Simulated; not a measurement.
All-electron atom: Se3+ in [Ar] 3d10 4s2 4p1 (the NIST ground configuration).

Method: Dirac Kohn-Sham, LDA (Slater exchange, Perdew-Wang correlation), spin-unpolarised, spherical densities, finite nucleus; open shells fill j = l - 1/2 first; Fermi nuclear charge, rms radius 4.14 fm; computed with a radial shooting solver on a logarithmic mesh with Libxc functionals.

Energy parts (eV):
part                       energy
total                  -65977.509
kinetic                 67538.181
electron-nucleus      -158280.966
Hartree                 27041.295
exchange-correlation    -2276.020

Orbitals (lengths in bohr, moments of r in powers of bohr; <r^-3> diverges for s and p1/2; r(90%) holds 90 % of the orbital's charge):
orbital  occ.  eigenvalue (eV)     <r^2>   <r^-3>  r(90%)   <1/r>
1s1/2       2        -12516.56  0.002623        -  0.0789   34.51
2s1/2       2        -1640.671   0.04535        -   0.303   7.673
2p1/2       2        -1477.160   0.03492        -   0.276   7.646
2p3/2       4        -1435.473   0.03638     1176   0.281   7.410
3s1/2       2        -248.9937    0.3806        -   0.858   2.498
3p1/2       2        -193.0252    0.3984        -   0.892   2.380
3p3/2       4        -187.1305    0.4129    167.7   0.908   2.323
3d3/2       4         -90.1791    0.4859    20.57    1.04   2.048
3d5/2       6         -89.2762    0.4925    19.92    1.04   2.033
4s1/2       2         -49.6136     3.029        -    2.39  0.8128
4p1/2       1         -37.0997     3.925        -    2.74  0.7071
4p3/2       0         -36.4924     4.034    17.43    2.78  0.6957
4d3/2       0         -19.6498     7.944    1.358    3.94  0.4907
4d5/2       0         -19.5911     7.994    1.327    3.95  0.4892
5s1/2       0         -18.2278     14.80        -    5.17  0.3673
5p1/2       0         -14.5189     19.59        -    5.96  0.3217
5p3/2       0         -14.3583     19.99    4.620    6.02  0.3180
4f5/2       0          -9.3563     22.80  0.03090    6.70  0.2594
4f7/2       0          -9.3559     22.80  0.03088    6.70  0.2594

The highest occupied level is 4p1/2 at -37.100 eV. The density falls to 0.001 e/bohr^3 at r = 3.26 bohr. For comparison, the ionisation energy in NIST's Atomic Spectra Database is 42.947 eV (measured). In exact Kohn-Sham theory the highest level is minus the ionisation energy, but local and semilocal functionals leave it too shallow, through self-interaction and a potential that decays too fast; potentials with the right tail come closer. The electron density at the nucleus is 3.958e+04 e/bohr^3. Summed over all electrons, <r^2> = 18.40 bohr^2, which gives a Langevin (diamagnetic) susceptibility term of -14.6 x 10^-6 cm^3/mol.

Beside tabulated values, note that spin-unpolarised runs miss the spin-polarisation part of the exchange energy of open shells.

Run time: the calculation behind this took 0.15 s (wall time) on one thread of Arm Neoverse N1. The host was shared with other jobs, which can slow a run.
